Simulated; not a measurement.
Problem. The mean radii <r> (bohr) of the occupied orbitals of an atom or ion are listed with their occupations. Method: non-relativistic Kohn-Sham, LDA (Slater exchange, Perdew-Wang correlation), spin-unpolarised, spherical densities, point nucleus; computed with a radial shooting solver on a logarithmic mesh with Libxc functionals.

orbital  occ.      <r>
1s          2  0.01482
2s          2  0.06176
2p          6  0.05201
3s          2   0.1523
3p          6   0.1440
3d         10   0.1241
4s          2   0.3154
4p          6   0.3125
4d         10   0.3036
4f         14   0.2812
5s          2   0.5740
5p          2   0.5807

Name the element and its charge.

Solution. Z = 102, nobelium, charge +38: No38+ in [Kr] 4d10 4f14 5s2 5p2. The 1s radius gives Z: for a bare nucleus <r> = 1.5/Z, 0.01471 bohr for Z = 102, and screening makes it slightly larger (0.01482 here). The occupations add up to 64, and the charge is Z minus that.

Time and hardware: the run behind this needed 0.09 s on one thread (processor not recorded).
